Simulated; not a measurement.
## Reading a saddle point

A first-order saddle point of C₂H₉BO₂S, singlet, PBE0-D4/def2-TZVP, with one imaginary mode of 1060i cm⁻¹:

B1  (0.259, -0.322, -0.217)
S2  (1.866, -1.592, 0.353)
O3  (-0.057, -0.767, -1.479)
C4  (-0.944, 0.022, -2.241)
O5  (-0.703, -0.123, 0.748)
C6  (-0.410, 0.524, 1.953)
H7  (1.699, -0.021, -0.002)
H8  (1.046, 0.791, -0.271)
H9  (1.806, -1.288, 1.660)
H10  (-1.109, -0.487, -3.191)
H11  (-0.521, 1.014, -2.442)
H12  (-1.904, 0.145, -1.731)
H13  (0.063, -0.160, 2.668)
H14  (0.255, 1.385, 1.801)
H15  (-1.345, 0.879, 2.391)
(Å)

Basis: def2-TZVPP and def2-QZVPP; cores frozen in the correlated methods. Extrapolation: Hartree–Fock as exp(−7.88 √X), correlation as X^−2.97.

Task: Which contacts change along the imaginary mode, and what lies on either side? (A judgement: the text doesn't fix the answer.)

Result: The calculation gives: The step is C₂H₇BO₂S ([CH3][O][B]([SH])[O][CH3]) + H₂ → C₂H₇BO₂ ([CH3][O][BH][O][CH3]) + H₂S, with the molecules in contact on both sides. Shortening one way: B1–H8, S2–H7; lengthening the same way: B1–S2, H7–H8.
| pair | one side (Å) | saddle (Å) | other side (Å) |
| --- | --- | --- | --- |
| B1–H8 | 3.49 | 1.36 | 1.20 |
| S2–H7 | 3.27 | 1.62 | 1.34 |
| B1–S2 | 1.83 | 2.13 | 3.97 |
| H7–H8 | 0.75 | 1.08 | 5.79 |

Task: Which side is lower, and how far does the saddle lie above each? (An estimate is asked for; the value comes from the calculation.)

Result: Computed: The side with B1–S2, H7–H8 short is lower by 28.7 kJ/mol; the saddle lies 206.2 kJ/mol above it and 177.5 kJ/mol above the other (CCSD(T) at an estimated basis limit (MP2 extrapolated from triple and quadruple zeta, plus CCSD(T) − MP2 in triple zeta); electronic energies).

T1 diagnostic: at most 0.013.

Labels in which every atom is bracketed show which atoms are joined, not bond orders.

For scale, one of the runs: CCSD(T)/def2-TZVPP, 323 basis functions, launched by `dft run in.yaml --threads 2 --pin off --events-out ev --progress --plain --max-ram 20480MiB --backend cuda --devices 0, --max-vram 18GiB`. Time: 16 s of wall clock on 2 CPU threads of an AMD EPYC 7R13 and a share of one NVIDIA H100; the host was shared. Peak host memory: 0.86 GiB.
